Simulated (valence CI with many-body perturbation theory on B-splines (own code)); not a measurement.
Hyperfine factors and g values of Cm⁶⁵⁺

Calculated by relativistic CI+MBPT: three valence electrons over a frozen Dirac-Fock core [Ar] 3d10, a basis of 11 s, 11 p, 9 d, 7 f, 5 g, 2 h, 1 i functions for each j, with the one-electron correlation potential Σ1, the two-electron term Σ2, the three-electron term Σ3, Breit, model QED; selected CI, second order for the rest (own B-spline code, finite nucleus).

The last digits are not significant, and no measured levels were compared; by estimate large intervals hold to a few tenths of a per cent, small ones and those within an open d or f shell to about a per cent.

A/g_I is the dipole constant over the nuclear g factor μ/I (μ in nuclear magnetons, uniformly magnetised nucleus), B/Q the quadrupole constant per barn. Both hold the static response of the core; the bare values leave it out. Large factors of s and p1/2 electrons are usually good to 5 to 10 %; those of open d and f shells near neutrality can be off by tens of per cent, and small factors of p3/2, d and f electrons come from cancelling terms and can be off by a factor of two or in sign, in half-filled shells by more. B is blank for J = 1/2, where it vanishes, and for nearly pure S terms. Energies count from the lowest level.

Levels are named by their leading jj configuration (3d3/2^4 stands for four electrons in 3d with j = 3/2), which in mixed levels can hold well under half, so a name can repeat and another be missing. Letters in brackets count levels of one name in rising energy.

```tsv
Level	E (× 10³ cm⁻¹)	g	A/g_I (MHz)	A/g_I bare	B/Q (MHz/b)	B/Q bare
(4s^2 4p1/2) J=1/2	0.00	0.651	2600000	2530000		
(4s 4p1/2^2) J=1/2	1291.2	2.063	7130000	6950000		
(4s^2 4p3/2) J=3/2	3219.0	1.324	170000	163000	370000	361000
(4s 4p1/2 4p3/2) J=3/2 [a]	4341.4	1.626	1470000	1430000	302000	295000
(4s 4p1/2 4p3/2) J=5/2	4445.0	1.332	2040000	1990000	320000	312000
(4s 4p1/2 4p3/2) J=3/2 [b]	4579.9	1.007	143000	139000	185000	180000
(4s 4p1/2 4p3/2) J=1/2	4600.8	1.289	-2930000	-2860000		
(4s^2 4d3/2) J=3/2	5186.5	0.801	64000	64900	68400	67900
(4s^2 4d5/2) J=5/2	5813.8	1.194	50800	51000	67600	66700
(4p1/2^2 4p3/2) J=3/2	5862.6	1.312	188000	182000	349000	340000
(4s 4p1/2 4d3/2) J=3/2 [a]	6209.7	0.511	-600000	-583000	68500	67700
(4s 4p1/2 4d3/2) J=5/2	6308.3	1.017	1980000	1930000	42400	42500
(4s 4p1/2 4d3/2) J=1/2	6460.1	0.418	-3100000	-3010000		
(4s 4p1/2 4d3/2) J=3/2 [b]	6489.1	1.250	1940000	1890000	45900	45100
(4s 4p1/2 4d5/2) J=5/2 [a]	6951.5	1.358	660000	645000	66600	65700
(4s 4p1/2 4d5/2) J=7/2	7030.4	1.234	1400000	1370000	29300	29300
(4s 4p1/2 4d5/2) J=5/2 [b]	7099.3	1.032	-19600	-16800	72400	71200
(4s 4p1/2 4d5/2) J=3/2	7118.1	1.113	-1810000	-1760000	33600	33300
(4s 4p3/2^2) J=5/2	7617.9	1.443	1570000	1530000	55900	54600
(4p1/2^2 4d3/2) J=3/2	7691.9	0.782	84600	83000	67900	67400
(4s^2 4f5/2) J=5/2	7813.9	0.849	12400	14200	23400	21200
(4s 4p3/2^2) J=1/2	7814.8	1.951	7170000	6980000		
(4s 4p3/2^2) J=3/2	7851.2	1.192	-1220000	-1190000	-43500	-42600
(4s^2 4f7/2) J=7/2	8020.0	1.136	24500	25400	23500	20100
(4p1/2^2 4d5/2) J=5/2	8416.5	1.189	2820	6300	56500	55800
(4s 4p1/2 4f5/2) J=5/2 [a]	8942.4	0.704	-417000	-404000	20100	18000
(4s 4p1/2 4f5/2) J=7/2	9024.1	0.995	1370000	1330000	-10600	-11900
(4p1/2 4p3/2^2) J=3/2	9032.5	1.445	-294000	-287000	15500	15200
(4p1/2 4p3/2^2) J=5/2	9047.1	1.181	688000	668000	13600	13300
(4s 4p1/2 4f5/2) J=5/2 [b]	9076.9	1.059	954000	931000	43100	40900
(4s 4p1/2 4f5/2) J=3/2	9082.8	0.645	-1910000	-1860000	-502	-1370
(4p1/2 4p3/2^2) J=1/2	9141.3	0.656	2610000	2540000		
(4s 4p1/2 4f7/2) J=7/2 [a]	9165.7	1.220	323000	317000	16200	13000
(4s 4p1/2 4f7/2) J=9/2	9250.0	1.182	1090000	1060000	-22300	-24600
(4s 4p1/2 4f7/2) J=7/2 [b]	9278.4	1.055	38900	39900	49500	45900
(4s 4p1/2 4f7/2) J=5/2	9295.8	1.062	-1300000	-1260000	-1440	-3510
(4s 4p3/2 4d3/2) J=3/2 [a]	9528.2	1.281	793000	772000	-2790	-3370
(4s 4p3/2 4d3/2) J=1/2 [a]	9530.4	2.229	3410000	3320000		
(4s 4p3/2 4d3/2) J=5/2 [a]	9534.2	1.229	1000000	977000	145000	141000
(4s 4p3/2 4d3/2) J=7/2	9580.0	1.220	1120000	1090000	411000	402000
```

Cost: the calculation behind this took 1.9 min (wall time) on one thread of AMD EPYC 7B13 (Zen 3). The host was shared, so the time is rough.
